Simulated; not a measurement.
A set of 12 reactions (ligand exchange), with CCSD(T)/CBS values in kJ/mol:

```json
{"reaction": "`[SiH3]B[CH2][SnH3]` + CH₃NH₂ → `CNB[SiH3]` + `[CH3][SnH3]`", "ΔE": "-116.9"}
{"reaction": "`BC(=O)O` + `C[SiH](O)F` → `BO[SiH](C)F` + `O=CO`", "ΔE": "-134.1"}
{"reaction": "`C=C=[CH][GeH3]` + `CC(O)=S` → `CC(=S)[O][GeH3]` + `C=C=C`", "ΔE": "2.2"}
{"reaction": "`[CH3][Al]([CH3])[S]B(O)O` + H₂Se → `[CH3][Al]([CH3])[SeH]` + `OB(O)S`", "ΔE": "-12.1"}
{"reaction": "`Cl[SiH2]C[SiH2]Cl` + `CC=N` → `C/C=N\\[SiH2]Cl` + `C[SiH2]Cl`", "ΔE": "-38.5"}
{"reaction": "`B[Si](F)(F)F` + `N#CO` → `BOC#N` + `F[SiH](F)F`", "ΔE": "-154.6"}
{"reaction": "`OC(O)(O)[SiH3]` + `OC1[SiH2]S1` → `[SiH3]OC1[SiH2]S1` + `OC(O)O`", "ΔE": "-112.8"}
{"reaction": "`F[SiH3]` + `CB(O)F` → `CB(F)O[SiH3]` + H–F", "ΔE": "40.8"}
{"reaction": "`NBCF` + `N=CO` → `N=COBN` + `CF`", "ΔE": "-96.3"}
{"reaction": "`[CH3][Al]([CH3])[S]B(O)O` + NH₃ → `[CH3][Al]([CH3])[NH2]` + `OB(O)S`", "ΔE": "25.3"}
{"reaction": "`FB(F)S` + `C=N` → `C=NB(F)F` + H₂S", "ΔE": "-2.5"}
{"reaction": "`C[SiH2]P` + `OB[SiH3]` → `C[SiH2]OB[SiH3]` + PH₃", "ΔE": "-68.9"}
```

Computed with an electronic-structure code on PBE0-D4/def2-TZVP structures; ΔE is electronic, products minus reactants. CCSD(T)/CBS adds triple-zeta CCSD(T) − MP2 to the extrapolated MP2 energy (def2 sets, frozen cores). This one scheme is used for every species. Functionals use def2-TZVPP. B3LYP here is the variant with VWN-RPA as its local correlation; programs differ in this. def2 core potentials past Kr. For Ge, Se, Sn outer-core shells are correlated without core-valence functions, which leaves a few kJ/mol of doubt a bond. Scalar relativity is left out up to krypton. Each species was taken in one conformer, which may not be the lowest.

Give the mean, mean absolute and largest difference (level minus CCSD(T)/CBS, kJ/mol) for: PBE-D4, r2SCAN-D4, B2PLYP, PBE, PBE0, B3LYP, HF/def2-TZVPP, MP2/def2-TZVPP, SCS-MP2/def2-TZVPP, CCSD/def2-TZVPP, MP2/def2-QZVPP, SCS-MP2/def2-QZVPP, HF/CBS(def2), CCSD/CBS(def2). (Estimate.)

Computed: 
```
             level   mean  mean absolute  largest
            PBE-D4    6.8            7.9     19.3
         r2SCAN-D4    2.0            4.1     -6.3
            B2PLYP   -3.3            4.5    -12.3
               PBE    6.5            8.4     20.1
              PBE0    4.1            6.0     14.8
             B3LYP   -3.3            6.0    -16.8
     HF/def2-TZVPP  -11.0           12.5    -21.2
    MP2/def2-TZVPP   -1.5            2.8     -7.6
SCS-MP2/def2-TZVPP   -3.8            4.3     -8.5
   CCSD/def2-TZVPP   -2.3            3.0     -6.5
    MP2/def2-QZVPP   -1.4            2.6     -7.9
SCS-MP2/def2-QZVPP   -3.5            4.0     -7.8
      HF/CBS(def2)  -12.0           13.5    -23.3
    CCSD/CBS(def2)   -1.5            1.8     -4.2
```

The largest T1 diagnostic in the set is 0.019, for `BC(=O)O` (customary mark 0.02).

CCSD(T)/CBS is a level of theory with its own doubt, and the functionals carry their triple-zeta basis error, so these figures describe this set and don't rank the functionals.

Wall-clock times of runs on species here (2 to 15 atoms): PBE-D4/def2-TZVPP single point (46 runs), 0.2 to 12 s each on 2 to 4 threads, plus one NVIDIA H100 GPU for one of the runs; PBE0-D4/def2-TZVPP single point (46 runs), 0.15 to 17 s each on 2 to 4 threads, plus one NVIDIA H100 GPU for one of the runs; CCSD(T)/def2-QZVPP single point (13 runs), 0.75 s to 9.2 min each on 2 to 4 threads, plus one NVIDIA H100 GPU for 2 of the runs; MP2/def2-QZVPP single point (33 runs), 4.7 to 69 s each on 2 to 4 threads, plus one NVIDIA H100 GPU for 2 of the runs; CCSD(T)/def2-TZVPP single point (46 runs), 0.25 s to 10 min each on 2 to 4 threads, plus one NVIDIA H100 GPU for 3 of the runs; PBE0-D4/def2-TZVP vibrational analysis (40 runs), 1.2 s to 4.2 min each on 2 to 4 threads, plus one NVIDIA H100 GPU for one of the runs. They ran on various AMD EPYC, Arm Neoverse and Intel Xeon processors (where recorded). Some hosts and some GPUs were shared, and the program was a development build.
